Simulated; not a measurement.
**Molecular dynamics of BrCl₂H₃Si**

Input file:

```yaml
crystal:
  periodic: [false, false, false]
  atoms:
    - { symbol: Si, position_ang: [-0.019092, -0.464236, 0.00783] }
    - { symbol: H, position_ang: [-0.643187, 0.96728, 0.653447] }
    - { symbol: Cl, position_ang: [-1.119864, -0.644949, -1.693295] }
    - { symbol: Cl, position_ang: [-1.1152, -1.29707, 1.570438] }
    - { symbol: H, position_ang: [1.194793, -1.324185, 0.071565] }
    - { symbol: H, position_ang: [0.102209, 1.376178, 0.185857] }
    - { symbol: Br, position_ang: [1.600341, 1.38708, -0.795841] }
basis:
  gaussian: { orbitals: def2-SVP }
hamiltonian:
  xc: lda
md:
  timestep: 0.5
  n_steps: 200
  ensemble: nve
  temperature: 300.0
  initial_velocities: maxwell_boltzmann
  seed: 3560
```

Launched with:

```bash
$ dft run input.yaml --threads 2 --pin off --max-ram 3072MiB --backend cpu --events-out ev --progress --plain --runs-dir out
```

It starts at the highest image of a converged band, a first-order saddle point between two minima.

Output, in part (one step line in 7, the closing report, with atoms numbered from 0):

```
md step     0: t =     0.00 fs  T =   300.0 K  F+E_penalty+E_count = -102790.25289056 eV  E_kin = 0.193890 eV  conserved = -102790.05900056 eV  (25 SCF iters)
md step     7: t =     3.50 fs  T =   207.0 K  F+E_penalty+E_count = -102790.19246088 eV  E_kin = 0.133772 eV  conserved = -102790.05868856 eV  (28 SCF iters)
md step    14: t =     7.00 fs  T =   162.7 K  F+E_penalty+E_count = -102790.16391917 eV  E_kin = 0.105165 eV  conserved = -102790.05875444 eV  (30 SCF iters)
md step    21: t =    10.50 fs  T =   165.0 K  F+E_penalty+E_count = -102790.16544485 eV  E_kin = 0.106653 eV  conserved = -102790.05879152 eV  (29 SCF iters)
md step    28: t =    14.00 fs  T =   134.8 K  F+E_penalty+E_count = -102790.14597374 eV  E_kin = 0.087151 eV  conserved = -102790.05882256 eV  (29 SCF iters)
md step    35: t =    17.50 fs  T =   102.5 K  F+E_penalty+E_count = -102790.12477829 eV  E_kin = 0.066236 eV  conserved = -102790.05854179 eV  (25 SCF iters)
md step    42: t =    21.00 fs  T =   271.8 K  F+E_penalty+E_count = -102790.23467767 eV  E_kin = 0.175660 eV  conserved = -102790.05901816 eV  (28 SCF iters)
md step    49: t =    24.50 fs  T =   371.3 K  F+E_penalty+E_count = -102790.29859620 eV  E_kin = 0.239941 eV  conserved = -102790.05865519 eV  (28 SCF iters)
md step    56: t =    28.00 fs  T =   501.6 K  F+E_penalty+E_count = -102790.38279831 eV  E_kin = 0.324211 eV  conserved = -102790.05858769 eV  (29 SCF iters)
md step    63: t =    31.50 fs  T =   726.7 K  F+E_penalty+E_count = -102790.52897835 eV  E_kin = 0.469669 eV  conserved = -102790.05930918 eV  (28 SCF iters)
md step    70: t =    35.00 fs  T =   927.6 K  F+E_penalty+E_count = -102790.65891015 eV  E_kin = 0.599482 eV  conserved = -102790.05942807 eV  (28 SCF iters)
md step    77: t =    38.50 fs  T =  1085.6 K  F+E_penalty+E_count = -102790.76053441 eV  E_kin = 0.701630 eV  conserved = -102790.05890411 eV  (29 SCF iters)
md step    84: t =    42.00 fs  T =  1226.3 K  F+E_penalty+E_count = -102790.85109381 eV  E_kin = 0.792581 eV  conserved = -102790.05851317 eV  (29 SCF iters)
md step    91: t =    45.50 fs  T =  1363.3 K  F+E_penalty+E_count = -102790.93960343 eV  E_kin = 0.881117 eV  conserved = -102790.05848597 eV  (28 SCF iters)
md step    98: t =    49.00 fs  T =  1514.8 K  F+E_penalty+E_count = -102791.03761177 eV  E_kin = 0.979007 eV  conserved = -102790.05860464 eV  (27 SCF iters)
md step   105: t =    52.50 fs  T =  1670.4 K  F+E_penalty+E_count = -102791.13856166 eV  E_kin = 1.079564 eV  conserved = -102790.05899733 eV  (27 SCF iters)
md step   112: t =    56.00 fs  T =  1820.4 K  F+E_penalty+E_count = -102791.23596011 eV  E_kin = 1.176515 eV  conserved = -102790.05944550 eV  (27 SCF iters)
md step   119: t =    59.50 fs  T =  1955.7 K  F+E_penalty+E_count = -102791.32350648 eV  E_kin = 1.263959 eV  conserved = -102790.05954772 eV  (27 SCF iters)
md step   126: t =    63.00 fs  T =  2008.2 K  F+E_penalty+E_count = -102791.35683860 eV  E_kin = 1.297899 eV  conserved = -102790.05893971 eV  (26 SCF iters)
md step   133: t =    66.50 fs  T =  2061.9 K  F+E_penalty+E_count = -102791.39135941 eV  E_kin = 1.332632 eV  conserved = -102790.05872721 eV  (25 SCF iters)
md step   140: t =    70.00 fs  T =  2036.8 K  F+E_penalty+E_count = -102791.37480936 eV  E_kin = 1.316406 eV  conserved = -102790.05840330 eV  (26 SCF iters)
md step   147: t =    73.50 fs  T =  2069.4 K  F+E_penalty+E_count = -102791.39589100 eV  E_kin = 1.337449 eV  conserved = -102790.05844237 eV  (26 SCF iters)
md step   154: t =    77.00 fs  T =  2090.2 K  F+E_penalty+E_count = -102791.40967875 eV  E_kin = 1.350927 eV  conserved = -102790.05875128 eV  (26 SCF iters)
md step   161: t =    80.50 fs  T =  2167.9 K  F+E_penalty+E_count = -102791.46051104 eV  E_kin = 1.401094 eV  conserved = -102790.05941676 eV  (26 SCF iters)
md step   168: t =    84.00 fs  T =  2225.4 K  F+E_penalty+E_count = -102791.49776732 eV  E_kin = 1.438281 eV  conserved = -102790.05948654 eV  (26 SCF iters)
md step   175: t =    87.50 fs  T =  2244.5 K  F+E_penalty+E_count = -102791.50982005 eV  E_kin = 1.450625 eV  conserved = -102790.05919539 eV  (26 SCF iters)
md step   182: t =    91.00 fs  T =  2259.3 K  F+E_penalty+E_count = -102791.51931035 eV  E_kin = 1.460175 eV  conserved = -102790.05913491 eV  (26 SCF iters)
md step   189: t =    94.50 fs  T =  2183.4 K  F+E_penalty+E_count = -102791.46959746 eV  E_kin = 1.411105 eV  conserved = -102790.05849258 eV  (26 SCF iters)
md step   196: t =    98.00 fs  T =  2142.2 K  F+E_penalty+E_count = -102791.44282289 eV  E_kin = 1.384497 eV  conserved = -102790.05832563 eV  (26 SCF iters)
md step   200: t =   100.00 fs  T =  2127.7 K  F+E_penalty+E_count = -102791.43462845 eV  E_kin = 1.375163 eV  conserved = -102790.05946546 eV  (25 SCF iters)
Total energy: -102791.43466493 eV, -3777.5155493993 hartree
Atom 0 at     0.368237    -0.855346    -0.439270 Å, force     0.278730     1.200038     0.248833 eV/Å
Atom 1 at    -3.137834     3.828595     2.719255 Å, force    -0.124826    -0.103812     0.101671 eV/Å
Atom 2 at    -1.102737    -0.596227    -1.765073 Å, force    -0.812053    -0.482658    -1.159596 eV/Å
Atom 3 at    -0.636484    -0.632352     1.316554 Å, force     0.127212    -0.738978     0.632853 eV/Å
Atom 4 at     1.236061    -2.067726    -0.739990 Å, force    -0.250205     0.385868     0.352130 eV/Å
Atom 5 at    -3.653857     3.407888     3.139136 Å, force     0.124993     0.103227    -0.101720 eV/Å
Atom 6 at     1.322550     1.155680    -0.547288 Å, force     0.656149    -0.363685    -0.074172 eV/Å
Dipole moment:     0.123971    -0.310094    -0.026496 e Å
```

The run went to its last step. The conserved energy stayed within 0.11 meV per atom of its start (net change -0.066 meV per atom), so the integration is sound. The kinetic energy rose, since the run started high on the potential surface and went downhill. It ends in pieces (BrCl2HSi + H2), so much of that is their flight and rotation, not heat. A run of 0.1 ps of so small a system gives no equilibrium averages. The orbitals stay closed-shell, which can raise the energy where a bond breaks towards radicals; this wasn't checked here.

Between its relaxed ends the band would form Si1–Br7, H2–H6 and break Si1–H2, H6–Br7. These pairs go: Si1–Br7 2.59 → 2.23 Å, H2–H6 0.97 → 0.79 Å, Si1–H2 1.69 → 6.65 Å, H6–Br7 1.79 → 6.59 Å. In the last frame they stand as after the step (other bonds may differ from the relaxed reactants and products). It ends as BrCl2HSi + H2. Pairs count as bonded within 1.25 times the sum of covalent radii (0.12 Å more for H–H).

Last frame:

```xyz
7
Properties=species:S:1:pos:R:3
Si 0.368 -0.855 -0.439
H -3.138 3.829 2.719
Cl -1.103 -0.596 -1.765
Cl -0.636 -0.632 1.317
H 1.236 -2.068 -0.740
H -3.654 3.408 3.139
Br 1.323 1.156 -0.547
```

The run took 2.5 min on 2 threads of Intel(R) Xeon(R) Platinum 8488C (Sapphire Rapids), with other jobs on the host, peak memory 0.16 GiB.
